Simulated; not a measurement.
Coulomb parameter of the 6d shell of neutral meitnerium in the model configuration [Rn] 5f14 6d8 7s1, as a second difference U = [E(n + 0.5) + E(n - 0.5) - 2 E(n)] / (0.5)^2 with all orbitals relaxed. "Bare": the charge of the atom changes with n. "Screened": the 7s shell takes up the change at fixed total charge, which measures U(6d,6d) + U(7s,7s) - 2 U(6d,7s). Method: Dirac Kohn-Sham, PBE, spin-unpolarised, spherical densities, point nucleus; open shells are shared between the two j in proportion to 2j + 1; computed with a radial shooting solver on a logarithmic mesh with Libxc functionals.

\begin{tabular}{lrr}
case & configuration & E - E(n) (eV) \\ \hline
start & [Rn] 5f14 6d8 7s1 & 0.000 \\
bare +0.5 & [Rn] 5f14 6d8.5 7s1 & -1.611 \\
bare -0.5 & [Rn] 5f14 6d7.5 7s1 & 3.638 \\
screened +0.5 & [Rn] 5f14 6d8.5 7s0.5 & 1.348 \\
screened -0.5 & [Rn] 5f14 6d7.5 7s1.5 & -1.268 \\
\end{tabular}

U(bare) = 8.109 eV, U(screened by 7s) = 0.321 eV. The step up makes a negative ion, whose loosely bound charge lowers the bare value.

Cost: 5 timed runs behind this took 0.24 to 0.46 s of wall time each (median 0.24 s), on one thread of Intel Xeon Platinum 8375C. The hosts were shared, so the times are rough.
